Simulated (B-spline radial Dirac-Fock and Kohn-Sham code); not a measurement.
# X-ray form factors of francium in several charge states

Level of theory: Dirac-Fock orbitals of the configuration average with a finite nucleus; an atomic code on a B-spline grid.

Configurations: Fr⁵⁷⁺ [Ar] 3d10 4s2; Fr⁵⁸⁺ [Ar] 3d10 4s1; Fr⁶⁵⁺ [Ar] 3d4; Fr⁶⁶⁺ [Ar] 3d3; Fr⁶⁸⁺ [Ar] 3d1; Fr⁷⁰⁺ [Ne] 3s2 3p5. The first column is f₀ of Fr⁵⁷⁺, the others are differences from it.

```
s (Å⁻¹)   Fr⁵⁷⁺  Δ Fr⁵⁸⁺  Δ Fr⁶⁵⁺  Δ Fr⁶⁶⁺  Δ Fr⁶⁸⁺  Δ Fr⁷⁰⁺
      0  30.000   -1.000   -8.000   -9.000  -11.000  -13.000
    0.1  29.947   -0.992   -7.972   -8.970  -10.966  -12.963
    0.2  29.789   -0.968   -7.888   -8.881  -10.867  -12.852
    0.3  29.529   -0.929   -7.751   -8.735  -10.703  -12.670
    0.4  29.171   -0.876   -7.565   -8.536  -10.480  -12.421
    0.5  28.723   -0.812   -7.334   -8.289  -10.203  -12.111
    0.7  27.589   -0.660   -6.763   -7.677   -9.511  -11.335
    0.9  26.199   -0.492   -6.091   -6.953   -8.686  -10.404
    1.1  24.637   -0.329   -5.375   -6.176   -7.791   -9.384
    1.4  22.136   -0.131   -4.321   -5.020   -6.435   -7.815
```

Values without a named source are computed, but for edge energies of neutral atoms, which are taken from tables.
